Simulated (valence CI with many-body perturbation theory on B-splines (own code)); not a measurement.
## E1 line list for Th7+

Level of theory: configuration interaction combined with many-body perturbation theory (CI+MBPT): five valence electrons over a frozen Dirac-Fock core [Xe] 4f14 5d10, a basis of 11 s, 11 p, 10 d, 8 f, 5 g, 2 h functions for each j, with the one-electron correlation potential Σ1 (screened to all orders), the two-electron term Σ2, the three-electron term Σ3, Breit, model QED; selected single and double excitations, second order for the rest, scaled by the run's own slope (own B-spline code, finite nucleus).

No measured levels were compared; by estimate levels hold to about 250 cm⁻¹ or 0.2 % of their energy and the worst to 1 %, as in measured heavy ions of charge 2 to 7; those with d or f electrons hold less well. Among the levels kept, up to 2300 cm⁻¹ of a level comes from second order outside the variational space, and about a tenth of that is noise between levels of different J, which matters for small intervals.

Lines 301 to 350 of 522 in falling wavelength, among levels below 407890 cm⁻¹, chosen from the strongest by gf and those to the six lowest levels. Wavelengths and rates use the calculated energies, so an error of 400 cm⁻¹ moves a line at 46.74 nm by 0.19 % and its rate by three times that or more. Electric multipoles are in the length gauge, E1 and E2 with the static RPA response of the core. Weak lines are less certain than strong ones. Lines between different terms over intervals too small for the method are left out, as are lines whose strength nearly cancels. Where a level lies close to another of its J and parity, the split of strength between their lines is uncertain. The highest levels of a list are the least certain.

Levels are named by their leading jj configuration (3d3/2^4 stands for four electrons in 3d with j = 3/2), which in mixed levels can hold well under half, so a name can repeat and another be missing. Letters in brackets count levels of one name in rising energy.

```tsv
λ vac (nm)	Upper	Lower	A (s⁻¹)	S (a.u.) with core polarisation	S without
46.74	(5f5/2 6s^2 6p1/2 6d5/2) J=7/2	(5f7/2 6s^2 6p1/2 6p3/2) J=5/2 [a]	8.38e+08	3.38e-01	4.08e-01
46.73	(5f5/2 6s^2 6p1/2 6d5/2) J=9/2	(5f7/2 6s^2 6p1/2 6p3/2) J=7/2 [a]	2.58e+08	1.30e-01	1.55e-01
46.63	(5f5/2 6s^2 6p1/2 6d5/2) J=9/2	(5f7/2 6s^2 6p1/2 6p3/2) J=9/2 [a]	5.91e+08	2.96e-01	3.82e-01
46.45	(6s^2 6p1/2 6p3/2 6d3/2) J=5/2 [b]	(6s^2 6p1/2 6p3/2^2) J=5/2	4.42e+08	1.31e-01	1.45e-01
46.44	(5f5/2 6s^2 6p1/2 6d5/2) J=5/2	(5f7/2 6s^2 6p1/2 6p3/2) J=5/2 [a]	7.59e+08	2.25e-01	2.73e-01
46.42	(6s^2 6p1/2 6p3/2 6d5/2) J=1/2	(6s^2 6p1/2 6p3/2^2) J=1/2	2.92e+09	2.88e-01	3.54e-01
46.34	(6s^2 6p1/2 6p3/2 6d5/2) J=5/2 [a]	(6s^2 6p1/2 6p3/2^2) J=3/2	8.24e+08	2.43e-01	2.91e-01
46.34	(5f7/2 6s 6p1/2^2 6p3/2) J=9/2 [a]	(5f7/2 6s^2 6p1/2^2) J=7/2	1.98e+08	9.75e-02	1.47e-01
46.24	(5f5/2 6s^2 6p1/2 6d5/2) J=3/2	(5f7/2 6s^2 6p1/2 6p3/2) J=5/2 [a]	7.42e+08	1.45e-01	1.85e-01
46.22	(6s^2 6p3/2^2 6d5/2) J=5/2 [b]	(5f5/2 6s^2 6p1/2 6p3/2) J=5/2 [a]	8.11e+08	2.37e-01	3.05e-01
46.15	(5f5/2 6s 6p1/2 6p3/2^2) J=5/2 [b]	(5f5/2 6s^2 6p1/2 6p3/2) J=7/2 [a]	3.55e+08	1.03e-01	1.37e-01
46.14	(5f7/2 6s^2 6p1/2 6d5/2) J=7/2	(5f7/2 6s^2 6p1/2 6p3/2) J=5/2 [a]	2.97e+08	1.15e-01	1.32e-01
46.12	(5f7/2 6s 6p1/2^2 6p3/2) J=5/2 [a]	(5f5/2 6s^2 6p1/2^2) J=5/2	2.43e+09	7.07e-01	1.01e+00
45.76	(5f7/2 6s^2 6p1/2 6d3/2) J=9/2 [c]	(5f7/2 6s^2 6p1/2 6p3/2) J=9/2 [b]	3.28e+08	1.55e-01	1.62e-01
45.62	(5f5/2 6s^2 6p1/2 6d3/2) J=5/2 [b]	(5f5/2 6s^2 6p1/2 6p3/2) J=3/2 [a]	5.14e+08	1.45e-01	1.68e-01
45.28	(5f5/2 6s^2 6p1/2 6d5/2) J=5/2	(5f5/2 6s^2 6p1/2 6p3/2) J=3/2 [a]	3.11e+09	8.55e-01	1.10e+00
45.23	(6s^2 6p1/2 6p3/2 6d5/2) J=3/2 [c]	(6s^2 6p1/2 6p3/2^2) J=1/2	8.07e+09	1.47e+00	1.87e+00
45.23	(5f7/2 6s^2 6p1/2 6d3/2) J=9/2 [c]	(5f7/2 6s^2 6p1/2 6p3/2) J=9/2 [a]	4.68e+08	2.14e-01	2.83e-01
45.14	(5f5/2 6s^2 6p1/2 6d3/2) J=7/2 [b]	(5f5/2 6s^2 6p1/2 6p3/2) J=5/2 [a]	4.14e+08	1.50e-01	2.19e-01
45.10	(5f5/2 6s^2 6p1/2 6d5/2) J=3/2	(5f5/2 6s^2 6p1/2 6p3/2) J=3/2 [a]	8.81e+09	1.60e+00	2.06e+00
45.10	(5f5/2 6s 6p1/2^2 6p3/2) J=7/2 [b]	(5f7/2 6s^2 6p1/2^2) J=7/2	6.83e+07	2.47e-02	3.64e-02
45.07	(5f5/2 6s^2 6p1/2 6d5/2) J=9/2	(5f5/2 6s^2 6p1/2 6p3/2) J=7/2 [a]	6.58e+09	2.97e+00	3.77e+00
45.01	(5f5/2 6s 6p1/2 6p3/2^2) J=3/2 [a]	(6s^2 6p3/2^3) J=3/2	2.96e+09	5.32e-01	7.11e-01
44.85	(5f5/2 6s^2 6p1/2 6d3/2) J=7/2 [b]	(5f5/2 6s^2 6p1/2 6p3/2) J=7/2 [a]	7.05e+08	2.51e-01	3.01e-01
44.76	(5f5/2 6s 6p1/2 6p3/2^2) J=3/2 [b]	(6s^2 6p3/2^3) J=3/2	1.07e+09	1.89e-01	2.65e-01
44.72	(6s^2 6p1/2 6p3/2 6d3/2) J=5/2 [b]	(6s^2 6p1/2 6p3/2^2) J=3/2	3.52e+09	9.33e-01	1.22e+00
44.68	(6s^2 6p1/2 6p3/2 6d5/2) J=3/2 [b]	(6s^2 6p1/2 6p3/2^2) J=5/2	1.62e+08	2.86e-02	5.32e-02
44.61	(5f5/2 6s^2 6p1/2 6d5/2) J=7/2	(5f5/2 6s^2 6p1/2 6p3/2) J=5/2 [a]	5.46e+09	1.91e+00	2.45e+00
44.54	(5f5/2 6s 6p1/2^2 6p3/2) J=5/2 [b]	(5f7/2 6s^2 6p1/2^2) J=7/2	3.01e+07	7.88e-03	9.86e-03
44.44	(5f5/2 6s^2 6p1/2 6d3/2) J=5/2 [a]	(6s^2 6p3/2^3) J=3/2	7.20e+08	1.87e-01	2.40e-01
44.43	(6s^2 6p1/2^2 6d5/2) J=5/2	(6s^2 6p1/2^2 6p3/2) J=3/2	1.41e+10	3.66e+00	4.71e+00
44.34	(5f5/2 6s^2 6p1/2 6d5/2) J=5/2	(5f5/2 6s^2 6p1/2 6p3/2) J=5/2 [a]	7.14e+09	1.84e+00	2.41e+00
44.33	(5f5/2 6s^2 6p1/2 6d5/2) J=7/2	(5f5/2 6s^2 6p1/2 6p3/2) J=7/2 [a]	7.41e+09	2.55e+00	3.25e+00
44.16	(5f5/2 6s^2 6p1/2 6d5/2) J=3/2	(5f5/2 6s^2 6p1/2 6p3/2) J=5/2 [a]	7.96e+08	1.35e-01	1.68e-01
44.07	(5f7/2 6s^2 6p1/2 6d5/2) J=7/2	(5f5/2 6s^2 6p1/2 6p3/2) J=5/2 [a]	2.86e+09	9.65e-01	1.24e+00
44.06	(5f5/2 6s^2 6p1/2 6d5/2) J=5/2	(5f5/2 6s^2 6p1/2 6p3/2) J=7/2 [a]	3.92e+08	9.94e-02	1.09e-01
44.06	(6s^2 6p3/2^2 6d5/2) J=5/2 [a]	(6s^2 6p3/2^3) J=3/2	8.63e+08	2.19e-01	2.79e-01
43.97	(6s^2 6p1/2 6p3/2 6d3/2) J=3/2 [b]	(6s^2 6p1/2 6p3/2^2) J=3/2	2.20e+08	3.68e-02	5.55e-02
43.82	(5f7/2 6s 6p1/2^2 6p3/2) J=7/2 [b]	(5f7/2 6s^2 6p1/2^2) J=7/2	4.59e+09	1.53e+00	2.21e+00
43.80	(5f7/2 6s^2 6p1/2 6d5/2) J=7/2	(5f5/2 6s^2 6p1/2 6p3/2) J=7/2 [a]	1.19e+09	3.93e-01	5.28e-01
43.79	(6s^2 6p1/2 6p3/2 6d5/2) J=7/2 [b]	(6s^2 6p1/2 6p3/2^2) J=5/2	2.17e+10	7.19e+00	8.94e+00
43.76	(5f7/2 6s^2 6p1/2 6d3/2) J=9/2 [c]	(5f5/2 6s^2 6p1/2 6p3/2) J=7/2 [a]	3.13e+09	1.29e+00	1.70e+00
43.65	(6s^2 6p1/2 6p3/2 6d5/2) J=5/2 [b]	(6s^2 6p1/2 6p3/2^2) J=5/2	9.25e+08	2.28e-01	3.26e-01
43.53	(5f7/2 6s 6p1/2^2 6p3/2) J=3/2	(5f5/2 6s^2 6p1/2^2) J=5/2	1.95e+09	3.17e-01	4.39e-01
43.46	(5f5/2 6s 6p1/2^2 6p3/2) J=7/2 [b]	(5f5/2 6s^2 6p1/2^2) J=5/2	4.51e+09	1.46e+00	2.13e+00
43.39	(5f7/2 6s 6p1/2^2 6p3/2) J=9/2 [b]	(5f7/2 6s^2 6p1/2^2) J=7/2	5.43e+09	2.19e+00	3.17e+00
43.20	(5f5/2 6s 6p1/2^2 6p3/2) J=3/2 [a]	(6s^2 6p1/2 6p3/2^2) J=1/2	1.38e+09	2.19e-01	2.94e-01
43.07	(6s^2 6p1/2 6p3/2 6d5/2) J=3/2 [b]	(6s^2 6p1/2 6p3/2^2) J=3/2	1.14e+10	1.81e+00	2.45e+00
42.95	(5f5/2 6s 6p1/2^2 6p3/2) J=5/2 [b]	(5f5/2 6s^2 6p1/2^2) J=5/2	3.05e+09	7.17e-01	1.05e+00
42.92	(5f5/2 6s 6p1/2^2 6p3/2) J=1/2	(6s^2 6p1/2 6p3/2^2) J=1/2	1.41e+09	1.10e-01	1.46e-01
```

Cost: the run behind this needed 16 min on one thread of Intel Xeon at 2.3 GHz. The host was shared with other jobs.
